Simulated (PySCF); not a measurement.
All of these have the formula C6H5FOS. Method: TDDFT CAM-B3LYP/def2-SVPD, vertical, gas phase, core orbitals frozen in the response (PySCF 2.14.0, density-fitted response routines). Geometries: GFN2-xTB; one conformer of each isolated species. Triplets are in the Tamm–Dancoff approximation.

A. `C#C[C@@H]1SCC(=O)[C@@H]1F`
B. `FCc1ccc(=S)oc1`
C. `Cc1ccc(C(=O)F)s1`

Lowest singlet levels (six at most, fewer where fewer were computed) with oscillator strengths:

1. 4.28 eV (f 0.000); 5.11 eV (f 0.004); 5.29 eV (f 0.003); 6.25 eV (f 0.005); 6.35 eV (f 0.026); 6.45 eV (f 0.002); T1 3.75 eV
2. 4.81 eV (f 0.287); 5.18 eV (f 0.087); 5.48 eV (f 0.000); 6.30 eV (f 0.000); 6.52 eV (f 0.000); 6.84 eV (f 0.000); T1 3.11 eV
3. 2.83 eV (f 0.000); 3.76 eV (f 0.215); 4.67 eV (f 0.001); 4.84 eV (f 0.265); 6.12 eV (f 0.012); 6.27 eV (f 0.042); T1 2.18 eV

Question: Match each spectrum to its molecule.

Answer: 1 = A, 2 = C, 3 = B.
- A: S1 at 4.28 eV, HOMO-1→LUMO (65%), HOMO→LUMO (15%), HOMO-3→LUMO (10%); Löwdin shares by element: HOMO sulfur 64%, carbon 20% or more (atoms not listed hold the other 16%); LUMO carbon 48% or more, oxygen 27% (atoms not listed hold the other 25%); HOMO -8.59 and LUMO -0.35 eV.
- B: S1 at 2.83 eV, HOMO-1→LUMO (88%), HOMO-1→LUMO+1 (10%); Löwdin shares by element: HOMO sulfur 42%, carbon 31% or more (atoms not listed hold the other 27%); LUMO carbon 50% or more, sulfur 17% (atoms not listed hold the other 33%); HOMO -7.75 and LUMO -1.41 eV.
- C: S1 at 4.81 eV, HOMO→LUMO (90%); Löwdin shares by element: HOMO carbon 73% or more (atoms not listed hold the other 27%); LUMO carbon 46% or more, sulfur 14% (atoms not listed hold the other 40%); HOMO -8.66 and LUMO -1.11 eV; point group Cs, 4 of its 6 listed states under f = 0.0005.

Time and hardware: 3 timed runs behind this (TDDFT CAM-B3LYP/def2-SVPD; inputs of 14 atoms) needed 93 s to 2.3 min of wall time each, on one thread of Arm Neoverse N1 (where recorded). Some hosts were shared with other jobs.
